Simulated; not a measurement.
Spin states of AuCl, started from a rough parent molecule geometry. Each multiplicity (1, 3) was relaxed separately, from its own PBE0/def2-TZVP with def2 ECPs geometry; that of the singlet:

```xyz
2

Au    -0.6893    -0.5810    -0.6518
Cl     0.6893     0.5810     0.6518
```

Charge 0. Energies are electronic, without zero-point terms. Runs at multiplicity 5 are not shown (unconverged, doubtful or too high), so this orders the listed states alone. The multiplicity alone is fixed; the spatial state is the one that the search reached.

Q: Give the order of the spin states from frozen-core CCSD(T)/def2-TZVP with def2 ECPs (unrestricted).

A: Singlet < triplet. The singlet lies lowest; the triplet follows 53.7 kcal/mol above it.

```csv
state,ΔE (kcal/mol),<S²> of the reference,point group,bonding,Hessian
singlet,0.0,0.00,C∞v,same bonds,minimum
triplet,53.7,2.02,C∞v,same bonds,minimum
```

- singlet: Distances (Å): Au1–Cl2 2.228.
- triplet: Bond lengths (Å): Au1–Cl2 2.351.

Frozen orbitals beyond the core potentials: 5. Spin–orbit coupling is left out, which matters for heavy atoms.
